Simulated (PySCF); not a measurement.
B(H)3(PH3) (BH6P), SMILES B.P (of its parts, which are bonded in the computed structure), neutral, multiplicity 1.

The structure is a stationary point at B3LYP-D3(BJ)/def2-TZVP. The isomer is the one that the SMILES or the coordinates give; other isomers of the formula were not compared.

All values below come from PBE/def2-TZVPD (PySCF).

Symmetry labels are those of the subgroup Cs that the program uses (full group C3v).

Computed valence orbital energies around the gap with their symmetry:
| orbital | symmetry | energy (eV) |
|---|---|---|
| HOMO−7 | A' | -124.23 |
| HOMO−6 | A' | -17.48 |
| HOMO−5 | A' | -12.31 |
| HOMO−4 | A" | -10.82 |
| HOMO−3 | A' | -10.82 |
| HOMO−2 | A' | -7.77 |
| HOMO−1 | A' | -7.30 |
| HOMO | A" | -7.30 |
| LUMO | A' | -0.85 |
| LUMO+1 | A" | -0.58 |
| LUMO+2 | A' | -0.58 |
| LUMO+3 | A' | -0.15 |
